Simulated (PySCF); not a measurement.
**Structure from 2D NMR**

Compound of formula C5H13ClOSi2. Correlations simulated from computed shifts and the bond graph:

HSQC (one-bond C–H):
| δH | δC |
| --- | --- |
| 6.49 | 135.9 |
| 6.36 | 135.9 |
| 3.74 | 57.1 |
| 0.27 | -5.7 |

COSY cross peaks (H two or three bonds apart, from the bond graph; peaks can be absent where the dihedral angle is near 90°):
| δH | δH |
| --- | --- |
| 6.49 | 6.36 |
| 4.42 | 3.74 |
| 4.42 | 0.27 |

HMBC (two and three bonds, from the bond graph):
| δH | δC |
| --- | --- |
| 6.49 | 149.3 |
| 6.36 | 149.3 |
| 4.84 | 149.3, 135.9, 57.1 |
| 4.42 | 57.1, -5.7 |
| 3.74 | -5.7 |
| 0.27 | 57.1, -5.7 |

Carbons without hydrogens: δ 149.3.

No relativistic terms, no solvent model, fast rotation and ring inversion assumed for equivalent nuclei, single conformer. Geometry from GFN2-xTB; GIAO PBE0/pcSseg-1 shieldings; PySCF 2.14.

Shifts are taken against calculated references (same method and geometry level): ¹H (σ = 31.72 ppm) and ¹³C (σ = 186.93 ppm) vs TMS.

Exchangeable hydrogens are left out of these lists.

Question: Work out the connectivity.

Answer: `C=C(Cl)[SiH2]OC[SiH](C)C`.

Mapped SMILES: `[CH2:1]=[C:2]([Cl:3])[SiH2:4][O:5][CH2:6][SiH:7]([CH3:8])[CH3:9]` (H(Xn): hydrogen on atom n). Ha(C1) is cis to Cl3; Hb(C1) is trans to Cl3.

- δC 149.3 is C2, a fully substituted alkene carbon.
- δC 135.9 is C1, a terminal =CH2 carbon (δH 6.49, 6.36).
- δC 57.1 is C6, an sp3 CH2 bonded to O and Si (δH 3.74).
- δC -5.7 is C8/C9, a methyl carbon bonded to Si (δH 0.27).
- HMBC from δH 6.49 reaches the proton-free carbon C2.
- HMBC from δH 6.36 reaches the proton-free carbon C2.
- HMBC from δH 4.84 reaches the proton-free carbon C2.
- COSY links 6.49–6.36, 4.42–3.74, 4.42–0.27.

This is the structure that produced the data.

Carbons that carry Cl, above all several Cl atoms, come out too deshielded, partly because spin–orbit coupling is missing. Shifts are as computed. Against solution values, carbons near 30 ppm lie about +3 ppm off and those near 130 ppm about +5 ppm; carbons on Cl a further +6 ppm. Of 1211 compounds with measured shifts, 218 miss one by over three times the rms of a fit or turn the order of signals round; such compounds aren't used in these exercises.

The PBE0/pcSseg-1 NMR shielding run behind this (22 atoms in its input) took 2.3 min of wall time on one thread of Intel Xeon at 2.7 GHz, with a peak memory of 1.1 GiB. The host was shared, so the time is rough.
